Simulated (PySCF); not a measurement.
Magnetic shielding above rings: a mixed set.

Probes without a nucleus sit at each ring's centroid and 1 Å off its mean plane on both sides; NICS is minus the shielding there, NICSzz its component along the normal. Level: GIAO PBE0/pcSseg-1 (PySCF, non-relativistic, gas phase) on the GFN2-xTB geometries, one conformer each. Atom numbers follow the mapped SMILES.

Question: Order these rings by mean NICS(1)zz, lowest (most negative) first (ppm).
A. ring C2–C3–P4–C5–C7–P9 in `[CH3:1][c:2]1[cH:3][p:4][c:5]([Cl:6])[c:7]([CH3:8])[p:9]1`
B. ring C3–C4–N5–N6–N7 in `[CH:1]#[C:2][c:3]1[cH:4][n:5][n:6][n:7]1[CH3:8]`
C. ring C2–C3–C4–C5–C6–C7 in `[F:1][c:2]1[cH:3][cH:4][cH:5][cH:6][c:7]1-[n:8]1[cH:9][cH:10][cH:11][n:12]1`
D. ring C4–C5–C6–S10 in `[CH3:1][C:2]#[C:3][C@@H:4]1[CH2:5][C@@H:6]([S@@:7]([CH3:8])=[O:9])[S:10]1`
E. ring C2–C3–C4–N7–N8–N9 in `[CH3:1][c:2]1[cH:3][c:4]([C:5]#[N:6])[n:7][n:8][n:9]1`

Answer: B (-32.0), E (-26.6), C (-25.5), A (-21.7), D (6.6).

```
                          SMILES                                                 ring  NICS(0)  NICS(1)  NICS(1)zz  HOMA  rms pucker (Å)  ring atoms with four or more neighbours
                     C#Cc1cnnn1C  5-membered ring with 3 N; formal bonds all aromatic    -13.0    -12.8      -32.0  0.96            0.00                                        0
                  Cc1cc(C#N)nnn1  6-membered ring with 3 N; formal bonds all aromatic     -4.4    -11.4      -26.6  0.97            0.00                                        0
               Fc1ccccc1-n1cccn1     6-membered carbocycle; formal bonds all aromatic    -10.2    -10.8      -25.5  0.99            0.00                                        0
                Cc1cpc(Cl)c(C)p1  6-membered ring with 2 P; formal bonds all aromatic     -6.5     -9.4      -21.7  0.81            0.00                                        0
CC#C[C@@H]1C[C@@H]([S@@](C)=O)S1      4-membered ring with S; formal bonds all single     -2.5     -0.2        6.6     –            0.09                                        3
```

NICS(0) gives another order. The isotropic NICS(1) gives the same order. Over the 4 rings with a HOMA value its correlation coefficient with NICS(1)zz is -0.65. HOMA uses Krygowski's 1993 parameters; it is left out where a ring has a four-coordinate atom, a triple bond, no multiple bond or a kind of bond without parameters. NICS(1) and NICS(1)zz are means over the two faces.

Cost: 5 timed runs behind this (PBE0/pcSseg-1 NMR shielding; inputs of 13 to 20 atoms) took 16 s to 2.1 min of wall time each (median 43 s), on one thread of Arm Neoverse V2 or Intel Xeon at 2.7 GHz (where recorded). Some hosts were shared with other jobs.
